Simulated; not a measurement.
Polarisabilities and homonuclear dispersion coefficients (atomic units). Level of theory: scalar-relativistic Kohn-Sham, LDA (Slater exchange, VWN5 correlation), spin-polarised, spherical densities, finite nucleus; open shells are filled with parallel spins first (spin-orbit coupling, left out, can overturn this in heavy ions); Fermi nuclear charge, rms radius of each element as measured or else 0.836 A^(1/3) + 0.57 fm (a radial shooting solver on a logarithmic mesh with Libxc functionals). Response by self-consistent Sternheimer equations with the Hartree and adiabatic LDA kernel, the relativistic mass of each level held fixed and spin-orbit coupling left out. "Uncoupled" leaves out the induced potential. Quadrupole and octupole values are given only where no p, d or f shell is open.

\begin{tabular}{lrrrrrrrr}
species & configuration & alpha1 (bohr^3) & alpha1, uncoupled & alpha2 (bohr^5) & alpha3 (bohr^7) & C6 & C8 & recommended alpha1 \\ \hline
Te & [Kr] 4d10 5s2 5p4 & 40.68 & 64.13 & - & - & 447.2 & - & 38 +/- 4 \\
Te+ & [Kr] 4d10 5s2 5p3 & 22.22 & 36.07 & - & - & 188.2 & - & - \\
Te2+ & [Kr] 4d10 5s2 5p2 & 14.54 & 24.58 & - & - & 97.28 & - & - \\
Te3+ & [Kr] 4d10 5s2 5p1 & 10.15 & 17.94 & - & - & 53.72 & - & - \\
Te4+ & [Kr] 4d10 5s2 & 7.400 & 13.64 & 16.75 & 76.27 & 30.70 & 424.8 & - \\
Te5+ & [Kr] 4d10 5s1 & 4.672 & 7.091 & 7.927 & 30.75 & 14.44 & 152.0 & - \\
Te6+ & [Kr] 4d10 & 1.351 & 1.995 & 1.931 & 4.230 & 4.167 & 29.30 & - \\
\end{tabular}

Recommended values: Schwerdtfeger and Nagle, table of static dipole polarisabilities (2023 update), measured or computed.

Cost: 7 timed runs behind this took 0.99 to 4.1 s of wall time each (median 1.1 s), on one thread (processor not recorded).
